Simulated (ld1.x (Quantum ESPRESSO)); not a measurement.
Plane-wave convergence, TM potential for iron (Fe)

ld1.x (Quantum ESPRESSO) 7.5 input, shortened:

```
&input
   title='Fe', zed=26., rel=1, dft='PBESOL', iswitch=3,
   config='[Ar] 3d6 4s1.5 4p0.5'
 /
 &inputp
   pseudotype=2, tm=.true., lloc=0,
   nlcc=.false.
 /
3
4P  2  1   0.50   0.00  2.20  2.20  0.0
3D  3  2   6.00   0.00  1.05  1.05  0.0
4S  1  0   1.50   0.00  2.65  2.65  0.0
 &test
   configts(1)='3d6 4s1.5 4p0.5'
 /
```

The pseudo-atom Hamiltonian at the reference potential is diagonalised in spherical Bessel functions j_l(qr) that vanish at 20 bohr, with q² up to the cutoff. All-electron valence levels (Ry): 4p -0.1278, 3d -0.6176, 4s -0.4319.

Problem. How do the lowest levels (Ry) of each channel move with the cutoff, and are there ghosts?

Solution.

```csv
cutoff (Ry),p #1,p #2,d #1,s #1,f #1,f #2,Σ f·Δε (mRy)
8,-0.1270,0.0292,0.0416,-0.4297,0.0963,0.2213,3958.9
15,-0.1273,0.0291,0.0416,-0.4308,0.0963,0.2213,3957.0
21,-0.1277,0.0291,0.0415,-0.4318,0.0963,0.2213,3955.0
35,-0.1277,0.0291,0.0412,-0.4319,0.0963,0.2213,3953.1
50,-0.1278,0.0291,0.0403,-0.4319,0.0963,0.2213,3947.6
60,-0.1278,0.0291,0.0386,-0.4319,0.0963,0.2213,3937.3
90,-0.1278,0.0290,-0.2688,-0.4319,0.0963,0.2213,2093.0
120,-0.1278,0.0290,-0.5356,-0.4319,0.0963,0.2213,491.9
180,-0.1278,0.0290,-0.6167,-0.4319,0.0963,0.2213,5.6
230,-0.1278,0.0290,-0.6174,-0.4319,0.0963,0.2213,1.2
350,-0.1278,0.0290,-0.6176,-0.4319,0.0963,0.2213,0.1
400,-0.1278,0.0290,-0.6176,-0.4319,0.0963,0.2213,0.0
```

Result: no extra level below or beside the all-electron valence levels (p, d, s, f tested); 10 mRy is reached at 180 Ry and 1 mRy at 260 Ry.

Its largest configuration-test error is -1845 meV.

Cost: the run behind this took 2.2 s (wall time) on one thread (processor not recorded).
